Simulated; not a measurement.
Species: a nucleus of charge 96.4 with 96 electrons. Configuration: [Rn] 5f7 6d1 7s2. Method: Dirac Kohn-Sham, LDA (Slater exchange, Perdew-Wang correlation), spin-unpolarised, spherical densities, finite nucleus; open shells are shared between the two j in proportion to 2j + 1; Fermi nuclear charge, rms radius 5.82 fm (estimated from 0.836 A^(1/3) + 0.57 fm); computed with a radial shooting solver on a logarithmic mesh with Libxc functionals.

Normalised radial functions P(r) = r R(r) (large component), r in bohr:

```
   r/bohr * 6p3/2, o 7s1/2 (the largest magnitude, 0.867, reaches the edge; | marks zero, & curves that meet)
  0.00218                             *o
 0.002979                             *o
 0.004102                             |&
 0.005649                             |&
 0.007718                             |&
  0.01063                             |o*
  0.01464                             o  *
     0.02                            o|    *
  0.02754                           o |    *
  0.03792                           o |    *
  0.05181                            o| *
  0.07135                          *  |o
  0.09825                      *      |  o
   0.1342                        *    |o
   0.1848                          o  |   *
   0.2546                         o   |         *
   0.3478                             |o *
   0.4789                  *          |     o
   0.6595                *            |o
   0.9083                     o       |     *
    1.241                     o       |                       *
    1.709                             |  o                       *
    2.353                             |              o *
    3.215                             |      *           o
    4.427                             | *           o
    6.097                             *     o
    8.329                             * o
    11.47                             &
```

6p3/2: eigenvalue -27.324 eV, 4 radial nodes at r = 0.0588, 0.164, 0.374, 0.837 bohr, <r> = 1.73 bohr, 90 % of the charge inside 2.50 bohr. 7s1/2: eigenvalue -7.233 eV, 6 radial nodes at r = 0.0141, 0.0588, 0.151, 0.330, 0.692, 1.58 bohr, <r> = 3.58 bohr, 90 % of the charge inside 5.20 bohr.

Timing: the calculation behind this took 0.28 s (wall time) on one thread (processor not recorded).
